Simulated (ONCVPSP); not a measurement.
Building the ONCV potential for Ge (PBE, scalar-relativistic).

ONCVPSP 4.0.1 was run on this input:

```
# ATOM AND REFERENCE CONFIGURATION
# atsym  z   nc   nv     iexc    psfile
  Ge 32.00    5    3        4      upf
#
#   n    l    f
    1    0    2.00
    2    0    2.00
    2    1    6.00
    3    0    2.00
    3    1    6.00
    3    2   10.00
    4    0    2.00
    4    1    2.00
#
# PSEUDOPOTENTIAL AND OPTIMIZATION
# lmax
    2
#
#   l,   rc,      ep,       ncon, nbas, qcut
    0    1.30    0.00    4    8    5.30
    1    1.85    0.00    5   10    5.40
    2    0.70    0.00    5    9   22.20
#
# LOCAL POTENTIAL
# lloc, lpopt,  rc(5),   dvloc0
    2    5    0.70    0.00
#
# VANDERBILT-KLEINMAN-BYLANDER PROJECTORs
# l, nproj, debl
    0    2    0.90
    1    2    1.30
    2    0    0.50
#
# MODEL CORE CHARGE
# icmod, fcfact, rcfact
    3    3.75    1.25
#
# LOG DERIVATIVE ANALYSIS
# epsh1, epsh2, depsh
   -3.00    5.00    0.02
#
# OUTPUT GRID
# rlmax, drl
    6.00    0.01
#
# TEST CONFIGURATIONS
# ncnf
    4
# nvcnf
#   n    l    f
    3
    3    2   10.00
    4    0    2.00
    4    1    1.00
#
    3
    3    2   10.00
    4    0    2.00
    4    1    0.00
#
    3
    3    2   10.00
    4    0    1.00
    4    1    0.00
#
    3
    3    2    9.00
    4    0    2.00
    4    1    2.00
#
```

Command:

```bash
oncvpsp.x < Ge.dat > Ge.out
```

Output (shortened: citation, most of the input echo, consistency checks and plot data are left out):

```
ONCVPSP  (Optimized Norm-Conservinng Vanderbilt PSeudopotential)
scalar-relativistic version 4.0.1

#   n    l    f        energy (Ha)
    1    0    2.00    -4.0281571E+02
    2    0    2.00    -5.0412488E+01
    2    1    6.00    -4.4051811E+01
    3    0    2.00    -6.1919266E+00
    3    1    6.00    -4.2489733E+00
    3    2   10.00    -1.0771536E+00
    4    0    2.00    -4.3112376E-01
    4    1    2.00    -1.4315416E-01

Reference configufation results
  iterations    25
  all-electron total energy (Ha)   -2.09883316D+03

Begin loop to  construct optimized pseudo wave functions
and semi-local pseudopoentials for all angular momenta

   Wellstate for l =  0  n =  5
     eigenvalue =   0.4689
     asymptotic potential =   0.9689
     half-point radius =  4.4336

Calculating optimized projector #   1

 for l=   0

    Fraction of norm inside rc  0.126399
    Optimizing pswf for qcut=   5.31 a_B^-1,  ecut=  14.10 Ha

optimize: ERROR ps0norm > uunorm, code will stop
```

The run stopped because the continuity conditions at rc already need more norm inside rc than the all-electron wave has, so norm conservation cannot be met.

The run took about 0.45 s on one core of a shared server CPU.
